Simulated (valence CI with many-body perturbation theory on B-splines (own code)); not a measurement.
Values are calculated unless marked as measured or tabulated.
# Og⁵³⁺ in three bases

Method: configuration interaction combined with many-body perturbation theory (CI+MBPT): five valence electrons over a frozen Dirac-Fock core [Kr] 4d10 4f14, radial functions for each j: 9 s, 9 p, 8 d, 6 f, 3 g, 1 h, with the one-electron correlation potential Σ1 (screened to all orders), the two-electron term Σ2, the three-electron term Σ3, Breit, model QED; selected single and double excitations, second order for the rest, scaled by the run's own slope (own B-spline code, finite nucleus).

The last digits are not significant, and no measured levels were compared; by estimate large intervals hold to a few tenths of a per cent, small ones and those within an open d or f shell to about a per cent. The list stops below the first excitations out of the core. The start configuration was taken from a lighter ion of the sequence.

The reference run has the lowest level (5s^2 5p1/2^2 5p3/2) J=3/2 and an ionisation energy of 2426.35 eV. Its largest variational space holds 19999 state functions.

Levels are named by their leading jj configuration (3d3/2^4 stands for four electrons in 3d with j = 3/2), which in mixed levels can hold well under half, so a name can repeat and another be missing.

Changed runs:
A. basis 6 s, 6 p, 5 d, 3 f, 1 g
B. basis 5 s, 5 p, 4 d, 2 f

Excitation energies of the reference run in cm⁻¹, and shifts in cm⁻¹:

| Level | Reference | A | B |
| --- | --- | --- | --- |
| (5s^2 5p1/2^2 5d3/2) J=3/2 | 1534980 | +95 | +520 |
| (5s^2 5p1/2^2 5d5/2) J=5/2 | 2084330 | +121 | +716 |
| (5s^2 5p1/2 5p3/2^2) J=3/2 | 3083180 | -316 | -687 |
| (5s^2 5p1/2 5p3/2^2) J=5/2 | 3118850 | -197 | -255 |
| (5s^2 5p1/2 5p3/2^2) J=1/2 | 3174140 | -109 | +76 |
| Ionisation energy (eV) | 2426.35 | -0.07 | -0.19 |

Run times: 3 timed runs behind this needed 57 to 80 s of wall time each, on one thread of Arm Neoverse V2. The hosts were shared with other jobs, which can slow a run.
